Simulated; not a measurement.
All-electron atom: Fl I in [Rn] 5f14 6d8 7s2 7p2 7d2 (a chosen configuration; the ground configuration is not known). Calculated with a radial shooting solver on a logarithmic mesh with Libxc functionals: Dirac Kohn-Sham, LDA (Slater exchange, Perdew-Wang correlation), spin-unpolarised, spherical densities, finite nucleus; open shells are shared between the two j in proportion to 2j + 1; Fermi nuclear charge, rms radius 6.1 fm (estimated from 0.836 A^(1/3) + 0.57 fm).

X-ray form factor f0, the Fourier transform of the density (f0(0) = 114):

sin(theta)/lambda (1/angstrom)  f0 (electrons)
0.05                                   111.621
0.1                                    107.281
0.15                                   102.468
0.2                                     97.334
0.25                                    92.171
0.3                                     87.200
0.4                                     78.186
0.5                                     70.465
0.6                                     63.874
0.8                                     53.398
1                                       45.677
1.25                                    38.696
1.5                                     33.542
2                                       25.758

Cost: the calculation behind this took 0.28 s (wall time) on one thread (processor not recorded).
